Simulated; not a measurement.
CH5O2Si (`C[SiH]([O])O`) radical, charge 0, multiplicity 2.

Give a relaxed structure at PBE0-D4/def2-TZVP. (Estimate.)

The program gave:
Cartesian coordinates in Å:
```
C -0.2702 -1.0899 0.5732
Si -0.1416 0.5704 -0.2371
O -1.1518 0.7116 -1.5358
O 1.4496 0.8023 -0.5514
H -1.2992 -1.2893 0.8757
H 0.3753 -1.1253 1.4533
H 0.0511 -1.8729 -0.1167
H -0.7180 1.6974 0.5634
H 1.7047 1.5957 -1.0246
```
This is one stationary point; other conformers may exist.

Wall times of runs on this molecule (9 atoms): PBE0-D4/def2-TZVP relaxation, 45 s; PBE0-D4/def2-TZVP vibrational analysis, 76 s. They ran on 4 threads of AMD EPYC 7B13. The hosts were shared, and the program was a development build.
